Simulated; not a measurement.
Saddle point of CH3BClF, singlet (CH₃BClF ([CH3][B]([F])[Cl]) → CH₂BF ([CH2][B][F]) + HCl; bonds formed: Cl2–H4; bonds broken: B1–Cl2, C3–H4), PBE0-D4/def2-TZVP structure:

```tsv
atom	x (Å)	y (Å)	z (Å)
B1	-0.6232	-0.4868	0.0997
Cl2	0.6271	-0.6933	-1.9072
C3	-0.0120	0.6736	0.6143
H4	0.9935	-0.2495	-0.6496
F5	-1.2591	-1.6045	0.1589
H6	-0.0748	0.8710	1.6806
H7	0.3483	1.4897	0.0032
```

Energies are electronic, without zero-point energy. Barriers and step energies count from the start structure reached by relaxing down the imaginary mode; all methods use the PBE0-D4 structures, on which another method's saddle can fall below an end. Program: an electronic-structure code. Basis: def2-TZVPP, with def2-QZVPP for the basis limit. Cores are frozen in the correlated methods. B3LYP uses VWN-RPA correlation. Extrapolation: Hartree–Fock as exp(−7.88 √X), correlation as X^−2.97.

```
      method  barrier (kJ/mol)  step energy (kJ/mol)
       SPW92                 ?                 314.2
      PBE-D4             317.4                 301.1
     BLYP-D4                 ?                 286.8
   r2SCAN-D4             335.2                 314.9
      B97M-V             345.5                 312.0
     PBE0-D4             341.8                 317.5
    B3LYP-D4             336.5                 302.4
  r2SCAN0-D4             351.1                 325.0
    BHLYP-D4             363.9                 321.1
CAM-B3LYP-D4             350.3                 313.2
     wB97X-V             358.6                 323.9
     wB97M-V             345.4                 314.4
      B2PLYP             346.5                 310.1
    PBE-QIDH                 ?                 329.4
  RPA on PBE             347.9                 313.1
          HF             397.4                 327.2
         MP2             352.3                 320.8
        CCSD             362.0                 319.4
     CCSD(T)             352.1                 316.9
```

(1) Fill in the withheld barriers. (Judge from chemistry; the value comes from the calculation.)

No T1 diagnostic of these runs exceeds 0.013.

## Answers

(1) The calculation gives: PBE-QIDH 359.1; SPW92 312.0; BLYP-D4 315.6 kJ/mol. Each is the energy of the saddle less that of the start structure, by the same method.

For comparison, the barrier by CCSD(T) at an estimated basis limit (MP2 extrapolated from triple and quadruple zeta, plus CCSD(T) − MP2 in triple zeta) is 350.1 kJ/mol.

Labels in which every atom is bracketed show which atoms are joined, not bond orders.

For scale, one of the runs: CCSD(T)/def2-TZVPP, 177 basis functions, launched by `dft run in.yaml --threads 2 --pin off --events-out ev --progress --plain --max-ram 4352MiB`. Hardware: 2 CPU threads of an Arm Neoverse V1, shared host. Wall time 47 s; peak host memory 1.7 GiB.
